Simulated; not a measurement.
The gradient vanishes at this geometry of SiCH2.

```xyz
4

Si     0.0000     0.0000    -0.0644
C      0.0000     0.0000     1.7033
H      1.2668     0.0000    -0.8195
H     -1.2668     0.0000    -0.8195
```
Charge 0, spin multiplicity 1.

Q: A frequency calculation with r2SCAN0/def2-TZVP, restricted follows. What does it show?

A: Minimum. Harmonic wavenumbers (cm⁻¹): 284, 401, 821, 982, 2269, 2306. Another start of this set ends 92.2 kcal/mol lower at this level (C=[Si]; C2v). The multiplicity was held at 1; other spin states were not compared, and one may lie lower.
